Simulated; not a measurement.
A set of 12 reactions (ligand exchange), with CCSD(T)/CBS values in kJ/mol:

```
                                                                    reaction      ΔE
                     `[CH3][GeH2][CH]=O` + CH₃OH → `C[O][GeH2][CH3]` + `C=O`   -50.7
                    `CB[SiH](O)[SiH3]` + H₂Se → `O[SiH]([SiH3])[SeH]` + `BC`   -92.8
`OB(Br)O[SiH3]` + `[OH][Al]([F])[SH]` → `[F][Al]([SH])[O][SiH3]` + `OB(O)Br`   -18.0
      `CC[SiH](O)[SiH3]` + `NC(Cl)=[Se]` → `[SiH3]NC(Cl)=[Se]` + `CC[SiH2]O`   -53.9
                     `C=[C](F)[InH][CH3]` + PH₃ → `[CH3][InH][PH2]` + `C=CF`   -68.3
              `C=C=C[SiH2][SiH3]` + `B[SeH]` → `B[Se][SiH2][SiH3]` + `C=C=C`   -48.9
                       `[F][In]([SH])[Br]` + HBr → `[F][In]([Br])[Br]` + H₂S   -35.9
                     `[SiH3][C@H]1O[C@@H]1I` + CH₃OH → `CO[SiH3]` + `IC1CO1`   -94.6
                                       `CC(=N)BO` + `OCO` → `OBOCO` + `CC=N`  -121.2
            `[NH]=[V]([F])([F])[Cl]` + NH₃ → `[NH]=[V]([NH2])([F])[F]` + HCl    44.3
                                   `CO[SiH](C)O` + H₂S → `CO[SiH](C)S` + H₂O    38.2
                        `B[SiH](C)CF` + `NC(=O)S` → `BNC(=O)S` + `C[SiH2]CF`  -152.4
```

Gas-phase electronic energies from the program, PBE0-D4/def2-TZVP geometries. CCSD(T)/CBS is the MP2 limit (def2-TZVPP, def2-QZVPP) plus CCSD(T) − MP2 in def2-TZVPP, frozen cores. This one scheme is used for every species. DFT in def2-TZVPP. B3LYP here is the variant with VWN-RPA as its local correlation; programs differ in this. Elements past krypton have def2 core potentials. For Br, Ge, I, In, Se, V outer-core shells are correlated without core-valence functions, which leaves a few kJ/mol of doubt a bond. Scalar relativity is left out up to krypton. Each species was taken in one conformer, which may not be the lowest.

Q: Give the mean, mean absolute and largest difference (level minus CCSD(T)/CBS, kJ/mol) for: PBE-D4, r2SCAN-D4, PBE0-D4, PBE, r2SCAN, B3LYP, HF/def2-TZVPP, MP2/def2-TZVPP, CCSD(T)/def2-TZVPP, HF/def2-QZVPP, MP2/def2-QZVPP, SCS-MP2/def2-QZVPP, MP2/CBS(def2), CCSD/CBS(def2). (An estimate is asked.)

A: the program gave:
| level | mean | mean absolute | largest |
| --- | --- | --- | --- |
| PBE-D4 | 5.8 | 8.0 | 22.0 |
| r2SCAN-D4 | 2.2 | 4.1 | 9.9 |
| PBE0-D4 | 3.2 | 5.7 | 17.5 |
| PBE | 6.0 | 7.6 | 23.3 |
| r2SCAN | 2.1 | 4.3 | 10.0 |
| B3LYP | 1.5 | 5.1 | 11.0 |
| HF/def2-TZVPP | -5.0 | 10.7 | -22.5 |
| MP2/def2-TZVPP | -1.5 | 4.5 | 10.8 |
| CCSD(T)/def2-TZVPP | 0.9 | 2.7 | 5.7 |
| HF/def2-QZVPP | -5.2 | 11.3 | -23.7 |
| MP2/def2-QZVPP | -2.1 | 4.5 | 11.6 |
| SCS-MP2/def2-QZVPP | -1.9 | 4.9 | -11.0 |
| MP2/CBS(def2) | -2.4 | 4.7 | -11.8 |
| CCSD/CBS(def2) | -0.4 | 1.6 | 3.4 |

The largest T1 diagnostic in the set is 0.030, for `[NH]=[V]([F])([F])[Cl]` (customary mark 0.02).

CCSD(T)/CBS is a level of theory with its own doubt, and the functionals carry their triple-zeta basis error, so these figures describe this set and don't rank the functionals.

Wall times of runs on species here (2 to 15 atoms): PBE-D4/def2-TZVPP single point (46 runs), 0.2 to 15 s each on 2 to 4 threads, plus one NVIDIA H100 GPU for 3 of the runs; PBE0-D4/def2-TZVPP single point (46 runs), 0.2 to 13 s each on 2 to 4 threads, plus one NVIDIA H100 GPU for 3 of the runs; CCSD(T)/def2-QZVPP single point (13 runs), 0.95 s to 3.2 min each on 2 to 4 threads, plus one NVIDIA H100 GPU for 2 of the runs; MP2/def2-QZVPP single point (33 runs), 5.5 to 54 s each on 2 to 4 threads, plus one NVIDIA H100 GPU for 4 of the runs; CCSD(T)/def2-TZVPP single point (46 runs), 0.25 s to 13 min each on 2 to 4 threads, plus one NVIDIA H100 GPU for 4 of the runs; PBE0-D4/def2-TZVP vibrational analysis (35 runs), 0.8 s to 3.7 min each on 2 to 4 threads, plus one NVIDIA H100 GPU for one of the runs. They ran on various AMD EPYC, Arm Neoverse and Intel Xeon processors (where recorded). Some hosts and some GPUs were shared, so the times are rough. The program was a development build.
